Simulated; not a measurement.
All-electron atom: Mt I in [Rn] 5f14 6d6 7s2 7p1 (a chosen configuration; the ground configuration is not known).

All-electron calculation, scalar-relativistic Kohn-Sham, LDA (Slater exchange, Perdew-Zunger correlation), spin-polarised, spherical densities, point nucleus; open shells are filled with parallel spins first (spin-orbit coupling, left out, can overturn this in heavy ions). Program: a radial shooting solver on a logarithmic mesh with Libxc functionals.

Energy parts (eV):
part                       energy
total                 -1188622.55
kinetic                1559488.59
electron-nucleus      -3157285.88
Hartree                 426277.02
exchange-correlation    -17102.28

Orbitals (lengths in bohr, moments of r in powers of bohr):
orbital  occ.  eigenvalue (eV)       <r^4>
1s up       1        -179510.3   7.266e-08
1s down     1        -179510.3   7.266e-08
2s up       1        -36063.74   9.028e-06
2s down     1        -36063.63   9.028e-06
2p up       3        -27446.68  0.00001058
2p down     3        -27446.57  0.00001058
3s up       1        -9583.434   0.0003213
3s down     1        -9583.374   0.0003213
3p up       3        -7279.832   0.0004647
3p down     3        -7279.771   0.0004647
3d up       5        -5834.487   0.0003718
3d down     5        -5834.398   0.0003718
4s up       1        -2691.160    0.006052
4s down     1        -2691.055    0.006052
4p up       3        -1946.788    0.009674
4p down     3        -1946.686    0.009673
4d up       5        -1396.747     0.01177
4d down     5        -1396.632     0.01177
4f up       7        -873.8011     0.01094
4f down     7        -873.6919     0.01093
5s up       1        -677.9570     0.08962
5s down     1        -677.7356     0.08962
5p up       3        -432.1990      0.1635
5p down     3        -431.9867      0.1634
5d up       5        -234.7225      0.2896
5d down     5        -234.4829      0.2886
6s up       1        -117.6515       1.722
6s down     1        -116.7016       1.694
6p up       3         -55.1124       4.606
5f up       7         -53.9109      0.8748
6p down     3         -53.4851       4.522
5f down     7         -53.4275      0.8515
7s up       1         -11.2212       82.83
6d up       5          -9.7838       30.96
7s down     1          -9.5351       94.40
6d down     1          -7.7750       35.07
7p up       1          -2.6505       667.4
7p down     0          -1.7698        1046

The highest occupied level is 7p up at -2.650 eV. Spin moment in Bohr magnetons: 5.

Timing: the run behind this took 0.59 s of wall time on one thread (processor not recorded).
